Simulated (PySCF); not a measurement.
PySCF input file for Ga(H)2(Cl)(MeCN) (C2H5ClGaN), SMILES N#CC.[GaH2][Cl] (of its parts, which are bonded in the computed structure), neutral, multiplicity 1, TDDFT-PBE/def2-SVPD. The structure is a stationary point at PBE-D3(BJ)/def2-SVP. The structure was generated by enumeration; whether it is a known compound was not checked.

```python
import numpy as np
from pyscf import gto, scf, dft, tdscf

mol = gto.M(
    atom='''
    Ga    0.72339650    0.94342839    0.00000000
    H     1.41499566    1.10334983    1.40739784
    H     1.41499566    1.10334983   -1.40739784
    Cl   -1.43366792    1.44885163    0.00000000
    C    -0.41872036   -3.66250786    0.00000000
    C     0.05429554   -2.29192933    0.00000000
    N     0.41980563   -1.18554504   -0.00000000
    H    -1.52704686   -3.67328569    0.00000000
    H    -0.05398599   -4.19236659   -0.90213432
    H    -0.05398598   -4.19236659    0.90213432
    ''',
    basis='def2-SVPD',
    charge=0,
    spin=0,
    symmetry=True,
    max_memory=1600,
    verbose=4,
)
mf = dft.RKS(mol, xc='pbe').density_fit(auxbasis='def2-universal-jkfit')
mf.grids.level = 3
mf.conv_tol = 1e-9
mf.max_cycle = 100
mf.kernel()
mf.grids = dft.Grids(mol).set(level=1).build(with_non0tab=True)  # coarser grid for the response kernel
td = tdscf.TDDFT(mf)
td.singlet = True
td.nstates = 10
td.conv_tol = 1e-4
td.positive_eig_threshold = 1e-6
td.kernel(x0=td.get_init_guess(mf, 15))
td.analyze()
tt = tdscf.TDA(mf)
tt.singlet = False
tt.nstates = 4
tt.conv_tol = 1e-4
tt.positive_eig_threshold = 1e-6
tt.kernel(x0=tt.get_init_guess(mf, 9))
tt.analyze(verbose=3)
```

Program output:

```
PySCF version 2.14.0

[INPUT] verbose = 4
[INPUT] num. atoms = 10
[INPUT] num. electrons = 72
[INPUT] charge = 0
[INPUT] spin (= nelec alpha-beta = 2S) = 0
[INPUT] symmetry True subgroup None
[INPUT] Mole.unit = angstrom
[INPUT] Symbol           X                Y                Z      unit          X                Y                Z       unit  Magmom
[INPUT]  1 Ga     0.723396500000   0.943428390000   0.000000000000 AA    1.367021264469   1.782821275239   0.000000000000 Bohr   0.0
[INPUT]  2 H      1.414995660000   1.103349830000   1.407397840000 AA    2.673954264848   2.085028998285   2.659596465904 Bohr   0.0
[INPUT]  3 H      1.414995660000   1.103349830000  -1.407397840000 AA    2.673954264848   2.085028998285  -2.659596465904 Bohr   0.0
[INPUT]  4 Cl    -1.433667920000   1.448851630000   0.000000000000 AA   -2.709239722375   2.737932775830   0.000000000000 Bohr   0.0
[INPUT]  5 C     -0.418720360000  -3.662507860000   0.000000000000 AA   -0.791266803179  -6.921136784467   0.000000000000 Bohr   0.0
[INPUT]  6 C      0.054295540000  -2.291929330000   0.000000000000 AA    0.102603700385  -4.331118730558   0.000000000000 Bohr   0.0
[INPUT]  7 N      0.419805630000  -1.185545040000   0.000000000000 AA    0.793317666250  -2.240355433937   0.000000000000 Bohr   0.0
[INPUT]  8 H     -1.527046860000  -3.673285690000   0.000000000000 AA   -2.885700344777  -6.941503931384   0.000000000000 Bohr   0.0
[INPUT]  9 H     -0.053985990000  -4.192366590000  -0.902134320000 AA   -0.102018735664  -7.922424668877  -1.704786792371 Bohr   0.0
[INPUT] 10 H     -0.053985980000  -4.192366590000   0.902134320000 AA   -0.102018716766  -7.922424668877   1.704786792371 Bohr   0.0

nuclear repulsion = 378.166019942259
point group symmetry = Cs
symmetry origin: [-4.19939134e-09  4.46185341e-09  0.00000000e+00]
symmetry axis x: [1.00000000e+00 8.75219521e-10 1.66382693e-10]
symmetry axis y: [ 8.75219521e-10 -1.00000000e+00  4.94737506e-18]
symmetry axis z: [-1.66382693e-10  1.97970146e-18  1.00000000e+00]
num. orbitals of irrep A' = 109
num. orbitals of irrep A" = 56
number of shells = 69
number of NR pGTOs = 265
number of NR cGTOs = 165
basis = def2-SVPD
ecp = {}


******** <class 'pyscf.df.df_jk.DFSymAdaptedRKS'> ********
method = DFSymAdaptedRKS
initial guess = minao
damping factor = 0
level_shift factor = 0
DIIS = <class 'pyscf.scf.diis.CDIIS'>
diis_start_cycle = 1
diis_space = 8
diis_damp = 0
SCF conv_tol = 1e-09
SCF conv_tol_grad = None
SCF max_cycles = 100
direct_scf = False
XC library pyscf.dft.libxc version 7.1.2
    S. Lehtola, C. Steigemann, M. J. T. Oliveira, and M. A. L. Marques,  SoftwareX 7, 1–5 (2018)
XC functionals = pbe
    J. P. Perdew, K. Burke, and M. Ernzerhof,  Phys. Rev. Lett. 77, 3865 (1996)
    J. P. Perdew, K. Burke, and M. Ernzerhof,  Phys. Rev. Lett. 78, 1396 (1997)
    J. P. Perdew, K. Burke, and M. Ernzerhof,  Phys. Rev. Lett. 77, 3865 (1996)
    J. P. Perdew, K. Burke, and M. Ernzerhof,  Phys. Rev. Lett. 78, 1396 (1997)
radial grids:
    Treutler-Ahlrichs [JCP 102, 346 (1995); DOI:10.1063/1.469408] (M4) radial grids

becke partition: Becke, JCP 88, 2547 (1988); DOI:10.1063/1.454033
pruning grids: <function nwchem_prune>
grids dens level: 3
symmetrized grids: True
atomic radii adjust function: <function treutler_atomic_radii_adjust>
small_rho_cutoff = 0
Freeze 0 electrons in irreps []
    72 free electrons in irreps A' A"
Set gradient conv threshold to 3.16228e-05
Initial guess from minao.
tot grids = 130968
init E= -2517.55150452599
HOMO (A") = -0.300795950654358  LUMO (A') = -0.0770414763881959  gap/eV = 6.08867
cycle= 1 E= -2517.83750089135  delta_E= -0.286  |g|= 0.805  |ddm|= 4.51
HOMO (A") = -0.155222684173084  LUMO (A') = -0.0652755209716753  gap/eV = 2.44759
cycle= 2 E= -2517.5452692867  delta_E= 0.292  |g|= 1.48  |ddm|= 2.37
HOMO (A") = -0.220972012040288  LUMO (A') = -0.0731164421626387  gap/eV = 4.02335
cycle= 3 E= -2517.87736802266  delta_E= -0.332  |g|= 0.532  |ddm|= 1.67
HOMO (A") = -0.220213137115919  LUMO (A') = -0.073239403461562  gap/eV = 3.99936
cycle= 4 E= -2517.93748617388  delta_E= -0.0601  |g|= 0.0739  |ddm|= 0.463
HOMO (A") = -0.222410024156286  LUMO (A') = -0.0785220210719193  gap/eV = 3.91539
cycle= 5 E= -2517.93865308476  delta_E= -0.00117  |g|= 0.0299  |ddm|= 0.121
HOMO (A") = -0.224756226311244  LUMO (A') = -0.0769469642625347  gap/eV = 4.02209
cycle= 6 E= -2517.93894657806  delta_E= -0.000293  |g|= 0.0049  |ddm|= 0.0433
HOMO (A") = -0.223821992203063  LUMO (A') = -0.076795250129615  gap/eV = 4.00080
cycle= 7 E= -2517.93895291628  delta_E= -6.34e-06  |g|= 0.000893  |ddm|= 0.00861
HOMO (A") = -0.223866406220113  LUMO (A') = -0.0768451612861334  gap/eV = 4.00065
cycle= 8 E= -2517.93895312915  delta_E= -2.13e-07  |g|= 0.000228  |ddm|= 0.00186
HOMO (A") = -0.223851034825253  LUMO (A') = -0.0768217139314369  gap/eV = 4.00087
cycle= 9 E= -2517.93895314484  delta_E= -1.57e-08  |g|= 5.07e-05  |ddm|= 0.000481
HOMO (A") = -0.223853577511138  LUMO (A') = -0.0768306121124707  gap/eV = 4.00070
cycle= 10 E= -2517.93895314567  delta_E= -8.32e-10  |g|= 1.48e-05  |ddm|= 0.000118
HOMO (A") = -0.22385458608969  LUMO (A') = -0.0768267671156715  gap/eV = 4.00083
Extra cycle  E= -2517.93895314557  delta_E= 9.78e-11  |g|= 2.35e-05  |ddm|= 4.62e-05
converged SCF energy = -2517.93895314557
tot grids = 41576
Overwritten attributes  positive_eig_threshold  of <class 'pyscf.tdscf.rks.CasidaTDDFT'>


******** <class 'pyscf.tdscf.rks.CasidaTDDFT'> for <class 'pyscf.df.df_jk.DFSymAdaptedRKS'> ********
nstates = 10 singlet
deg_eia_thresh = 1.000e-03
wfnsym = None
conv_tol = 0.0001
eigh lindep = 1e-12
eigh level_shift = 0
eigh max_cycle = 100


Excitation energies (eV)
[4.01651319 4.14528505 4.5594849  4.59634927 5.10066432 5.18318853
 5.34385619 5.43879344 5.47409381 5.63316686]

** Singlet excitation energies and oscillator strengths **
Excited State   1:   A"      4.01651 eV    308.69 nm  f=0.0003
      36 -> 37       -0.70698
Excited State   2:   A'      4.14529 eV    299.10 nm  f=0.0145
      36 -> 38        0.70422
Excited State   3:   A'      4.55948 eV    271.93 nm  f=0.0161
      35 -> 37        0.70263
Excited State   4:   A"      4.59635 eV    269.74 nm  f=0.0000
      35 -> 38        0.70685
Excited State   5:   A"      5.10066 eV    243.07 nm  f=0.0001
      36 -> 39        0.70682
Excited State   6:   A"      5.18319 eV    239.20 nm  f=0.0001
      34 -> 37        0.70658
Excited State   7:   A'      5.34386 eV    232.01 nm  f=0.0217
      33 -> 37        0.32787
      34 -> 38        0.62267
Excited State   8:   A"      5.43879 eV    227.96 nm  f=0.0007
      33 -> 38       -0.70524
Excited State   9:   A'      5.47409 eV    226.49 nm  f=0.0688
      33 -> 37        0.58329
      34 -> 38       -0.30561
      35 -> 39        0.23820
Excited State  10:   A'      5.63317 eV    220.10 nm  f=0.0455
      33 -> 37       -0.20265
      34 -> 38        0.10599
      35 -> 39        0.66373

** Transition electric dipole moments (AU) **
state          X           Y           Z        Dip. S.      Osc.
  1         0.0000      0.0000     -0.0511      0.0026      0.0003
  2        -0.1695     -0.3381      0.0000      0.1431      0.0145
  3        -0.0542      0.3761     -0.0000      0.1444      0.0161
  4         0.0000      0.0000     -0.0145      0.0002      0.0000
  5        -0.0000      0.0000     -0.0234      0.0005      0.0001
  6         0.0000     -0.0000      0.0226      0.0005      0.0001
  7         0.2509      0.3202     -0.0000      0.1655      0.0217
  8         0.0000      0.0000      0.0721      0.0052      0.0007
  9         0.1609     -0.6979      0.0000      0.5130      0.0688
 10        -0.0419      0.5725     -0.0000      0.3295      0.0455

** Transition velocity dipole moments (imaginary part, AU) **
state          X           Y           Z        Dip. S.      Osc.
  1         0.0000      0.0000     -0.0078      0.0001      0.0003
  2        -0.0254     -0.0514      0.0000      0.0033      0.0144
  3        -0.0101      0.0621     -0.0000      0.0040      0.0157
  4        -0.0000     -0.0000     -0.0040      0.0000      0.0001
  5        -0.0000     -0.0000     -0.0069      0.0000      0.0002
  6         0.0000      0.0000      0.0037      0.0000      0.0000
  7         0.0492      0.0626     -0.0000      0.0063      0.0215
  8        -0.0000     -0.0000      0.0149      0.0002      0.0007
  9         0.0329     -0.1384      0.0000      0.0202      0.0671
 10        -0.0102      0.1185     -0.0000      0.0141      0.0455

** Transition magnetic dipole moments (imaginary part, AU) **
state          X           Y           Z
  1         0.0158      0.1638     -0.0000
  2        -0.0000      0.0000      0.1826
  3         0.0000     -0.0000     -0.0841
  4        -0.0873     -0.1329      0.0000
  5         0.1451     -0.1573      0.0000
  6         0.0772      0.2331     -0.0000
  7         0.0000     -0.0000     -0.0964
  8         0.0242     -0.0821      0.0000
  9        -0.0000      0.0000      0.2205
 10        -0.0000      0.0000      0.0366
Overwritten attributes  positive_eig_threshold  of <class 'pyscf.tdscf.rks.TDA'>


******** <class 'pyscf.tdscf.rks.TDA'> for <class 'pyscf.df.df_jk.DFSymAdaptedRKS'> ********
nstates = 4 triplet
deg_eia_thresh = 1.000e-03
wfnsym = None
conv_tol = 0.0001
eigh lindep = 1e-12
eigh level_shift = 0
eigh max_cycle = 100


Excitation energies (eV)
[3.97790166 4.06009035 4.43337454 4.56015691]

** Triplet excitation energies and oscillator strengths **
Excited State   1:   A"      3.97790 eV    311.68 nm  f=0.0000
Excited State   2:   A'      4.06009 eV    305.37 nm  f=0.0000
Excited State   3:   A'      4.43337 eV    279.66 nm  f=0.0000
Excited State   4:   A"      4.56016 eV    271.89 nm  f=0.0000
```

The run converged.

Cost: very roughly 50 core-seconds.
